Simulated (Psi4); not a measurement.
Here is a job for Psi4.
```
memory 2 GB

molecule mol {
1 2
F     0.614617   -0.468379   -1.416382
S    -0.000000    0.000000   -0.000000
F     1.317048   -0.549097    0.753092
F    -0.700644   -1.443047    0.173163
F    -1.317048    0.549097   -0.753092
F     0.700644    1.443047   -0.173163
F    -0.614617    0.468379    1.416382
}

set {
  basis sto-3g
  reference uhf
}

energy('mp3')
print_variables()
```

What does this run give for the nuclear repulsion energy, MP2 correlation energy, SCF-reference <S^2>, number of basis functions?


The nuclear repulsion energy is 548.6400 Eh. The MP2 correlation energy is -0.2650 Eh, the SCF-reference <S^2> is 0.759 and the number of basis functions comes out as 39.

These values belong to the state on which the SCF converged, which isn't shown to be the lowest.
